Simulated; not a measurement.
Basis-set extrapolation for C₂H₆OSi₂ (`O=C1C[SiH]1[SiH3]`) (PBE0-D4/def2-TZVP geometry, frozen core). Multiplicity 1, RHF reference.

|  | def2-TZVPP | def2-QZVPP |
| --- | --- | --- |
| HF | -731.956416 | -731.980977 |
| MP2 correlation | -0.794270 | -0.850748 |
| CCSD(T) correlation | -0.879530 | not run |

Energies in hartree. Use E(X) = E(∞) + A·exp(−7.88·√X) for Hartree–Fock and E(X) = E(∞) + B·X^(−2.97) for correlation, with X = 3 and 4, and add CCSD(T) minus MP2 of the smaller set to the MP2 limit.

Problem. What is the CCSD(T) energy at the basis-set limit?

Solution. HF limit: -731.980977 + (-0.024561) × 0.13774 = -731.98436. MP2 limit: -0.850748 + (-0.056478) × 0.74074 = -0.89258. Higher-order term: -0.879530 − (-0.794270) = -0.08526. Total: -732.96220 hartree, 79.2 kcal/mol below CCSD(T)/def2-TZVPP.

Wall times of runs on this molecule (11 atoms): PBE0-D4/def2-TZVPP single point, 3.8 s; PBE0-D4/def2-TZVP vibrational analysis, 2.8 min. They ran on 4 threads of Arm Neoverse V2 (where recorded). Some hosts were shared with other jobs. The program was a development build.
